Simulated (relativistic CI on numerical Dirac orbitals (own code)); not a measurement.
Radial Dirac CI calculation of Mt.

Command:

```sh
python run_levels.py task.json out
```

Input:

```
atom Mt  Z=109  charge=0  electrons=109
nucleus A=277  rms_radius_fm=6.0196
hamiltonian dirac-coulomb  breit=on  qed=on  c_scale=1
orbitals kli  potential=per-configuration
slater_scale 1
correlation none
mixing on
grid step=0.0125 r_max=323.6
scf mixing=0.4 start=green max_iterations=52 tolerance=0.01 node_fill=0.05
configurations
  [Rn] 5f14 6d7 7s2
  [Rn] 5f14 6d8 7s
  [Rn] 5f14 6d9
end
```

Output:

```
SCF 1: [Rn] 5f14 6d7 7s2
 iter      energy (Ha)   residual   last orbital (Ha)
    1    -43892.914527   2.67e+00     -0.68682
    2    -43920.939656   1.22e+00     -0.36211
    3    -43924.469415   6.00e-01     -0.40688
    4    -43925.569729   6.47e-02     -0.45313
    5    -43925.588619   1.03e-02     -0.44978
    6    -43925.592537   5.09e-03     -0.45317
SCF 2: [Rn] 5f14 6d8 7s
 iter      energy (Ha)   residual   last orbital (Ha)
    1    -43892.088385   2.67e+00     -0.68682
    2    -43920.863191   1.21e+00     -0.35020
    3    -43924.366359   6.05e-01     -0.38729
    4    -43925.482847   6.77e-02     -0.41920
    5    -43925.505211   9.19e-03     -0.41576
SCF 3: [Rn] 5f14 6d9
 iter      energy (Ha)   residual   last orbital (Ha)
    1    -43891.179829   2.68e+00     -0.90433
    2    -43920.751817   1.21e+00     -0.22123
    3    -43924.250608   6.04e-01     -0.24677
    4    -43925.360432   6.50e-02     -0.26346
    5    -43925.383252   9.25e-03     -0.25453
orbital energies (Ha): 5f5/2 -2.0653  5f7/2 -1.8877  6s -4.2290  6p1/2 -2.9830  6p3/2 -1.7600  6d3/2 -0.4231  6d5/2 -0.3428  7s -0.4532
configuration averages (Ha): Dirac-Coulomb, Breit, QED
  6d7 7s2                     -43925.592537   71.486964   51.395305
  6d8 7s                      -43925.505211   71.488049   51.395951
  6d9                         -43925.383252   71.487841   51.394333
levels: no., configuration, term, J, E (cm-1), weight
   1 6d7 7s2                4F   9/2              0.0  0.76
   2 6d7 7s2                2P   3/2           5031.1  0.49
   3 6d7 7s2                2D   5/2           8658.8  0.43
   4 6d7 7s2                4F   7/2          11214.1  0.92
   5 6d7 7s2                4F   3/2          16345.7  0.48
   6 6d7 7s2                2G   9/2          17666.6  0.48
   7 6d7 7s2                2P   1/2          17923.6  0.56
   8 6d7 7s2                4P   5/2          18818.6  0.67
   9 6d7 7s2                2G   7/2          23804.2  0.68
  10 6d7 7s2                2H   11/2         24060.7  1.00
  11 6d8 7s                 4F   9/2          24255.0  0.94
  12 6d7 7s2                4F   5/2          26488.7  0.32
  13 6d7 7s2                4P   3/2          28543.6  0.43
  14 6d8 7s                 4F   7/2          29838.5  0.58
lowest total energy -43802.828631 Ha
end: converged
```

Against the reference input this run has: SCF tolerance 0.01. The reference run ends at -43802.836219 Ha with Breit and QED terms. The iteration limit was 52 against 150. This setting is bad on purpose; its numbers may not be properties of the ion.

With so few configurations and no correlation, terms lie too far apart (by 10 to 50 % or more near neutrality), their order can be wrong, and levels of other configurations are missing. Terms and fine structure of an open d or f shell near neutrality can be off by tens of per cent either way.

Run time about 0.48 s of CPU on one thread of Intel Xeon Platinum 8488C (shared host).
